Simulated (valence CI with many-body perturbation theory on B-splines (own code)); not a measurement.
# Es26+ in three bases

Computed by relativistic CI+MBPT: five valence electrons over a frozen Dirac-Fock core [Xe] 4f14, a basis of 7 s, 7 p, 8 d, 6 f, 4 g, 1 h functions for each j, with the one-electron correlation potential Σ1 (screened to all orders), the two-electron term Σ2, the three-electron term Σ3, Breit, model QED; selected single and double excitations, second order for the rest, scaled by the run's own slope (own B-spline code, finite nucleus).

The last digits are not significant, and no measured levels were compared; by estimate large intervals hold to a few tenths of a per cent, small ones and those within an open d or f shell to about a per cent. Among the levels kept, up to 310 cm⁻¹ of a level comes from second order outside the variational space, and about a tenth of that is noise between levels of different J, which matters for small intervals. Only levels of the ground parity were solved; by the run's estimate the other parity begins above the list, which can be wrong where configurations are misplaced.

The reference run has the lowest level (5d3/2^4 5d5/2) J=5/2 and an ionisation energy of 739.048 eV. Its largest variational space holds 19998 state functions.

Levels are named by their leading jj configuration (3d3/2^4 stands for four electrons in 3d with j = 3/2), which in mixed levels can hold well under half, so a name can repeat and another be missing. Letters in brackets count levels of one name in rising energy.

Changed runs:
A. basis 6 s, 6 p, 5 d, 5 f, 1 g
B. basis 5 s, 5 p, 4 d, 4 f

Excitation energies of the reference run in cm⁻¹, and shifts in cm⁻¹:

```tsv
Level	Reference	A	B
(5d3/2^3 5d5/2^2) J=5/2 [a]	110910	-302	-700
(5d3/2^3 5d5/2^2) J=7/2 [a]	135121	-150	+301
(5d3/2^3 5d5/2^2) J=3/2 [a]	137973	-84	+266
(5d3/2^3 5d5/2^2) J=11/2	141075	-14	+386
(5d3/2^3 5d5/2^2) J=9/2	149294	-47	+786
(5d3/2^3 5d5/2^2) J=5/2 [b]	155518	-77	+1021
(5d3/2^3 5d5/2^2) J=1/2	161653	-23	+1053
(5d3/2^3 5d5/2^2) J=7/2 [b]	164606	-14	+1269
(5d3/2^3 5d5/2^2) J=3/2 [b]	197469	+168	+1708
(5d3/2^2 5d5/2^3) J=5/2 [a]	244683	-325	-527
(5d3/2^2 5d5/2^3) J=7/2 [a]	262013	-286	+156
(5d3/2^2 5d5/2^3) J=11/2	266045	-157	+193
Ionisation energy (eV)	739.048	-0.081	-0.226
```

Run times: 3 timed runs behind this took 1.9 to 5.2 min of wall time each, on one thread of Arm Neoverse N1. The hosts were shared with other jobs, which can slow a run.
